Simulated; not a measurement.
The helium ion He+, configuration 1s1 (the NIST ground configuration).

Calculated with a radial shooting solver on a logarithmic mesh with Libxc functionals: scalar-relativistic Kohn-Sham, r2SCAN, spin-polarised, spherical densities, finite nucleus; open shells are filled with parallel spins first; meta-GGA in the generalised Kohn-Sham scheme; Gaussian nuclear charge, rms radius 1.6755 fm.

Energy parts (Ry):
part                    energy
total                 -4.00055
kinetic                4.00099
electron-nucleus      -8.00086
Hartree                1.24601
exchange-correlation  -1.24669

Orbitals (lengths in bohr, moments of r in powers of bohr; r(90%) holds 90 % of the orbital's charge):
orbital  occ.  eigenvalue (Ry)  <r^4>  r(90%)
1s up       1         -3.17625  1.480    1.34

The highest occupied level is 1s up at -43.215 eV. Summed over all electrons, <r^2> = 0.7620 bohr^2, which gives a Langevin (diamagnetic) susceptibility term of -0.603 x 10^-6 cm^3/mol. For comparison, the ionisation energy in NIST's Atomic Spectra Database is 54.418 eV (theoretical). In exact Kohn-Sham theory the highest level is minus the ionisation energy, but local and semilocal functionals leave it too shallow, through self-interaction and a potential that decays too fast; potentials with the right tail come closer. The electron density at the nucleus is 2.582 e/bohr^3 (large components only). Spin moment in Bohr magnetons: 1. The spin density at the nucleus is 2.582 e/bohr^3 (1s 2.582).

The calculation behind this took 0.06 s of wall time on one thread (processor not recorded).
